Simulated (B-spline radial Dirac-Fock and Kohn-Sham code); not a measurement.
Energy-loss ionisation edge N7 (4f7/2) of Po

System: neutral polonium, [Xe] 4f14 5d10 6s2 6p4. Level of theory: the first Born approximation with generalised oscillator strengths from a Dirac-Hartree-Slater potential (longitudinal and transverse terms; continuum final states only, so no white lines or fine structure); a B-spline atomic structure program. The edge is taken at 184.0 eV (tabulated value).

Generalised oscillator strength df/dE of the whole subshell in 10⁻³ per eV, against momentum transfer:

```tsv
q (1/a₀)	1 eV above	15 eV above	150 eV above	200 eV above
0.0400	1.22	1.65	21.6	24.4
0.0695	1.22	1.66	21.6	24.4
0.121	1.22	1.68	21.6	24.4
0.210	1.22	1.73	21.5	24.3
0.365	1.21	1.91	21.3	24.2
0.634	1.17	2.38	20.6	23.6
1.10	1.05	3.50	18.8	22.1
1.91	0.732	4.99	14.4	17.9
3.33	0.273	3.97	7.24	9.52
5.78	0.191	1.04	1.86	2.33
10.0	0.0502	0.141	0.289	0.369
17.5	0.00758	0.0215	0.0335	0.0394
30.3	0.000110	0.000707	0.00114	0.00134
```

As q goes to zero the values tend to the optical oscillator strength. At 200 eV above the edge the largest value on this grid is at q = 0.0400 per a₀; a free electron at rest would take up the loss of 384 eV at q = 5.31 per a₀, where the Bethe ridge forms once the loss is well above the edge energy.

Values without a named source are computed, but for edge energies of neutral atoms, which are taken from tables.
